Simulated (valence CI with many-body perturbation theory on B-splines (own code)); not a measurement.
**Lr I in brief**

Calculated by relativistic CI+MBPT: three valence electrons over a frozen Dirac-Fock core [Rn] 5f14, a basis of 7 s, 7 p, 8 d, 6 f, 4 g, 1 h functions for each j, with the one-electron correlation potential Σ1 (screened to all orders), the two-electron term Σ2, the three-electron term Σ3, Breit, model QED; selected single and double excitations, second order for the rest, scaled by the run's own slope (own B-spline code, finite nucleus).

With an open or low-lying d shell, typical errors are a few hundred cm⁻¹, and configurations can be misplaced against each other by 1,000 to 3,000.

Names give the largest LS component (configuration and term), which can be under half, so a name can repeat, a term be missing and a line seem to break the LS rules; names also repeat where a configuration has a term twice.

Rates and lifetimes use the calculated energies. Strong lines usually hold to 10 to 20 %, long lifetimes can be off by a factor of two.

What is the ground level?

7s²7p ²P°_1/2, composition 89 % 7s²7p ²P° + 5 % 6d7s7p ²P°, g = 0.664.

How is the term ²P° of the ground level split?

J = 1/2 at 0.0, J = 3/2 at 8647 cm⁻¹.

What is the ionisation energy?

4.981 eV; NIST lists 4.96 ± 0.05 eV (measured).

How well does LS coupling describe the low levels?

Among the lowest 20 levels the leading LS term, summed over configurations, holds 83 % on average. For single configurations the figures are 73 % in LS and 73 % in jj coupling. Terms mix most in the J = 5/2 level at 26940 cm⁻¹, where the leading one holds 38 %.

What are the static dipole polarisabilities of the lowest levels?

7s²7p ²P°_1/2 470 bohr³, of which the core gives 6.00. The recommended value for the atom is 320 ± 20 bohr³ (Schwerdtfeger and Nagle, table of static dipole polarizabilities (2023 update)).

Name the longest-lived excited levels whose lifetime is computed, and their main decay.

6d7s² ²D_5/2 at 4441 cm⁻¹ lives 2.05 s, mostly by M1 to 6d7s² ²D_3/2; 6d²7s ⁴F_7/2 at 27000 cm⁻¹ lives 841 μs, mostly by E1 to 6d7s7p ⁴F°_5/2. The lifetime of 6d²7s ⁴F_9/2 is too uncertain to give, and may be longer.

Where does the other parity begin?

At 6d7s² ²D_3/2, 876 cm⁻¹.

Time and hardware: the run behind this took 1.8 min (wall time) on one thread of Arm Neoverse V2. The host was shared, so the time is rough.
